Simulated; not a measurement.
Program: an electronic-structure code.

input.yaml

```yaml
crystal:
  periodic: [false, false, false]
  atoms:
    - { symbol: F, position_ang: [-0.930684, -1.461795, 0.571632] }
    - { symbol: Sn, position_ang: [0.526299, -0.223053, 0.126113] }
    - { symbol: F, position_ang: [0.123151, 1.451427, 1.069668] }
    - { symbol: F, position_ang: [0.336734, 0.173121, -1.787814] }
magnetization:
  spin_polarized: true
  initial_magnetization: 1
basis:
  gaussian: { orbitals: def2-SVP }
hamiltonian:
  xc: pbe
  dispersion: d4
neb:
  order_check: false
  images: 0
  f_tol: 0.05
  max_iterations: 8
  spring: 0.1
  final_atoms:
    - { symbol: F, position_ang: [-0.58896434, -1.60036349, 0.65917113] }
    - { symbol: Sn, position_ang: [-0.49865061, 0.19256646, -0.13645032] }
    - { symbol: F, position_ang: [0.46471052, 1.31292385, 1.15716546] }
    - { symbol: F, position_ang: [0.67840443, 0.03457319, -1.70028727] }
  initial_path:
    images:
      - { positions_ang: [[-0.930684, -1.461795, 0.571632], [0.526299, -0.223053, 0.126113], [0.123151, 1.451427, 1.069668], [0.336734, 0.173121, -1.787814]] }
      - { positions_ang: [[-0.90090035, -1.5309969, 0.56947706], [0.39036776, -0.17607615, 0.11772982], [0.18944317, 1.48285535, 1.07717302], [0.37658943, 0.1639177, -1.7847809]] }
      - { positions_ang: [[-0.87111671, -1.6001988, 0.56732212], [0.25443652, -0.1290993, 0.10934664], [0.25573534, 1.5142837, 1.08467804], [0.41644485, 0.1547144, -1.78174779]] }
      - { positions_ang: [[-0.84133306, -1.6694007, 0.56516717], [0.11850528, -0.08212246, 0.10096346], [0.3220275, 1.54571205, 1.09218305], [0.45630028, 0.14551111, -1.77871469]] }
      - { positions_ang: [[-0.81154942, -1.7386026, 0.56301223], [-0.01742596, -0.03514561, 0.09258028], [0.38831967, 1.5771404, 1.09968807], [0.4961557, 0.13630781, -1.77568159]] }
      - { positions_ang: [[-0.75590315, -1.70404283, 0.58705196], [-0.13773212, 0.02178241, 0.03532263], [0.40741738, 1.51108626, 1.11405742], [0.54171788, 0.11087415, -1.75683301]] }
      - { positions_ang: [[-0.70025688, -1.66948305, 0.61109168], [-0.25803828, 0.07871043, -0.02193502], [0.4265151, 1.44503212, 1.12842676], [0.58728007, 0.0854405, -1.73798443]] }
      - { positions_ang: [[-0.64461061, -1.63492327, 0.63513141], [-0.37834445, 0.13563844, -0.07919267], [0.44561281, 1.37897799, 1.14279611], [0.63284225, 0.06000684, -1.71913585]] }
      - { positions_ang: [[-0.58896434, -1.60036349, 0.65917113], [-0.49865061, 0.19256646, -0.13645032], [0.46471052, 1.31292385, 1.15716546], [0.67840443, 0.03457319, -1.70028727]] }
```

Command:

```bash
$ dft run input.yaml --threads 1 --pin off --max-ram 2048MiB --backend cpu --events-out ev --progress --plain --runs-dir out
```

**Question.** Does this input run?

**Answer.** The input was rejected before any iteration.

```
Error: 2 input errors — fix all and re-run
  1. invalid value for `neb.images`: must be ≥ 1; got 0
  2. invalid value for `neb.initial_path`: its number of entries is 9 where neb.images is 0 — a listed band holds both endpoints and every movable image in path order, neb.images + 2 = 2 entries, and is never re-spaced: set neb.images to 7, or list 2 entries
```

Timing: the PBE-D4/def2-SVP path search behind this (4 atoms in its input) lasted 0.04 s of wall time on one thread of Intel Xeon Platinum 8259CL (Skylake/Cascade Lake). The host was shared, so the time is rough. The program was a development build.
